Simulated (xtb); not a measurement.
Intended: BN, triplet, geometry from GFN2-xTB, atoms displaced at random by about 0.06 Å a coordinate, xtb with GFN2-xTB.

The xtb input:
```
$ xtb mol.xyz --gfn 2 --chrg 0 --uhf 2 --opt --cycles 2 --json

# file mol.xyz
2

B      0.02199945    -0.00659552    -0.64650952
N     -0.00884371    -0.01641566     0.57635191
```

What the program printed (banner, timings and long lists left out):

```
         6                         -0.1928155              -5.2468 (LUMO)
         7                         -0.1928155              -5.2468
         8                          0.6342767              17.2595
      -------------------------------------------------------------
                  HL-Gap            0.1518916 Eh            4.1332 eV
             Fermi-level           -0.3558596 Eh           -9.6834 eV

     #   Z          covCN         q      C6AA      α(0)
     1   5 B        0.841     0.261    54.777    15.571
     2   7 N        0.841    -0.261    27.170     7.578

 Mol. C6AA /au·bohr⁶  :        154.421540
 Mol. C8AA /au·bohr⁸  :       4930.830327
 Mol. α(0) /au        :         23.148981

Wiberg/Mayer (AO) data.
largest (>0.10) Wiberg bond orders for each atom

 ---------------------------------------------------------------------------
     #   Z sym  total        # sym  WBO       # sym  WBO       # sym  WBO
 ---------------------------------------------------------------------------
     1   5 B    2.129 --     2 N    2.129
     2   7 N    2.129 --     1 B    2.129
 ---------------------------------------------------------------------------

Topologies differ in total number of bonds
Writing topology from bond orders to xtbtopo.mol

molecular dipole:
                 x           y           z       tot (Debye)
 q only:        0.016       0.005      -0.624
   full:        0.019       0.006      -0.766       1.947
molecular quadrupole (traceless):
                xx          xy          yy          xz          yz          zz
 q only:       -0.041      -0.000      -0.042      -0.013       0.020       0.083
  q+dip:       -0.567      -0.000      -0.569      -0.055       0.012       1.136
   full:        0.225      -0.001       0.224       0.005       0.031      -0.448

optimized geometry written to: xtbopt.xyz

           -------------------------------------------------
          | TOTAL ENERGY               -3.932278291818 Eh   |
          | GRADIENT NORM               0.001046013312 Eh/α |
          | HOMO-LUMO GAP               4.133181839822 eV   |
           -------------------------------------------------
```

Task: What went wrong, and how is it mended?

Result: --cycles 2 stops the optimiser early. The run doesn't converge: `*** FAILED TO CONVERGE GEOMETRY OPTIMIZATION IN 2 ITERATIONS ***`. Mend: leave the default.
```diff
-$ xtb mol.xyz --gfn 2 --chrg 0 --uhf 2 --opt --cycles 2 --json
+$ xtb mol.xyz --gfn 2 --chrg 0 --uhf 2 --opt --json
```
The mended run converges to -3.93228 Eh.
